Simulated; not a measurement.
A made-up structure of C2H4SSi, closed shell:

C1  (-0.684, 1.022, -0.126)
Si2  (-0.341, -0.796, 0.207)
C3  (1.298, -1.266, -0.228)
S4  (2.567, -1.885, -0.855)
H5  (1.724, -0.423, 0.252)
H6  (-0.255, 1.659, 0.649)
H7  (-0.263, 1.305, -1.092)
H8  (-0.560, -1.235, 1.610)
(Å)

It is relaxed with PBE-D4/def2-SVP and then PBE0-D4/def2-TZVP. Atoms count as bonded within 1.22 times the sum of their covalent radii (H–H: 0.88 Å). The end point is not checked to be a true minimum.

Task: Does its bonding change? (A judgement: the text doesn't fix the answer.)

Result: By the calculation: No: no bond forms or breaks.

Where it ends: The first stage lowers the energy by 2.83 eV in 19 steps. It ends as C₂H₄SSi (C=[SiH]C=S):
C1  (-0.565, 0.964, -0.289)
Si2  (0.152, -0.279, 0.631)
C3  (1.583, -1.284, 0.020)
S4  (2.285, -1.081, -1.421)
H5  (1.967, -2.060, 0.689)
H6  (-1.403, 1.542, 0.082)
H7  (-0.209, 1.220, -1.280)
H8  (-0.324, -0.640, 1.985)
(Å)

For scale, one of the runs: PBE0-D4/def2-TZVP relaxation, 160 basis functions, launched by `dft run in.yaml --threads 2 --pin off --events-out ev --progress --plain --max-ram 4352MiB`. Hardware: 2 CPU threads of an Arm Neoverse V2, shared host. Wall time about 22 s.
